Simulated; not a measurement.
Coupled-cluster diagnostics for In(OMe2)H3 (C2H9InO).

Geometry of the singlet (r2SCAN-D4/def2-SVP):

Cartesian coordinates in Å:
```
In -0.5240 -1.3524 -1.5163
O -0.2709 0.0840 0.3566
C -0.3136 1.4787 0.0922
C 0.7317 -0.2772 1.2955
H -1.1285 1.6500 -0.6232
H 0.6404 1.8293 -0.3427
H -0.5174 2.0347 1.0241
H 1.7383 -0.0153 0.9212
H 0.5532 0.2362 2.2566
H 0.6651 -1.3632 1.4418
H -0.6445 -2.8082 -0.5771
H 1.0197 -0.9314 -2.2084
H -1.9495 -0.5653 -2.1204
```

In the def2 sets In takes a core potential; there is no spin–orbit coupling. Correlated methods freeze 7 core orbitals; core or outer-core shells of In are correlated, in sets that lack core-valence functions.

Problem. Estimate the CCSD(T) correlation energy, the shares of MP2 and (T), T1 and the reference's ⟨S²⟩ for: charge 0, singlet, own geometry in def2-TZVP; and the rough time on 4 threads of Intel Xeon on a shared host.

Solution. 
```csv
state,basis,correlation (eV),MP2 share (%),(T) share (%),T1,⟨S²⟩ (pure),wall time
"charge 0, singlet, own geometry",def2-TZVP,-26.063,92.2,3.1,0.013,0.00 (0.00),46 s
```
Customary marks for T1 are 0.02 (closed shells), 0.045 (open shells) and about 0.05 (3d metals). T1 stays under 0.02 throughout.
